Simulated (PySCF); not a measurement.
Correlation energy of Pd²⁺ (palladium, charge +2)

[Kr] 4d7 5p1, one real determinant (an excited configuration). Calculation: PySCF 2.14, in ANO-RCC-VTZP (7s6p4d2f1g, 68 functions); scalar relativity by spin-free X2C-1e. Frozen: [Kr]; 8 electrons correlated.

```csv
level,correlation energy (mhartree)
CCSD,-179.83
(T),-4.25
CCSD(T),-184.08
```

Diagnostics: T1 = 0.0071, D1 = 0.0202, largest double amplitude 0.044.

The real determinant used has ⟨L²⟩ near 14 against 20 for a pure G term, so it mixes terms.

Cost of the coupled-cluster step: roughly 5 core-seconds, for 8 correlated electrons.

The reference is one real determinant that mixes LS terms of this configuration.
